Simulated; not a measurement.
Problem. Charge is removed step by step from the 4p down level of the niobium ion Nb3+, starting from [Ar] 3d10 4s2 4p(up 3, down 3) 4d2. All-electron calculation, scalar-relativistic Kohn-Sham, SCAN, spin-polarised, spherical densities, finite nucleus; open shells are filled with parallel spins first (spin-orbit coupling, left out, can overturn this in heavy ions); meta-GGA in the generalised Kohn-Sham scheme; Fermi nuclear charge, rms radius 4.324 fm. Program: a radial shooting solver on a logarithmic mesh with Libxc functionals. At the starting occupation the eigenvalue is -64.524 eV. Estimate the energy to remove one whole electron from this level, the eigenvalue at the end, and how far E(n) bends from a straight line.

Solution. Delta-SCF 71.779 eV; final eigenvalue -79.182 eV; the deviation from the straight line is -1.836 eV at 0.5 electron removed, the largest on the grid computed. Slater's transition state (half an electron removed) gives 71.766 eV. Integrating minus the eigenvalue over the occupation (Janak's theorem) gives 71.795 eV. In this scalar-relativistic scheme the density is built from large components alone, so the theorem holds only approximately. The mean slope of the eigenvalue, de/dn, is 14.7 eV per electron.

Timing: 5 timed runs behind this took 0.2 to 0.23 s of wall time each (median 0.21 s), on one thread of Intel Xeon Platinum 8375C. The hosts were shared with other jobs, which can slow a run.
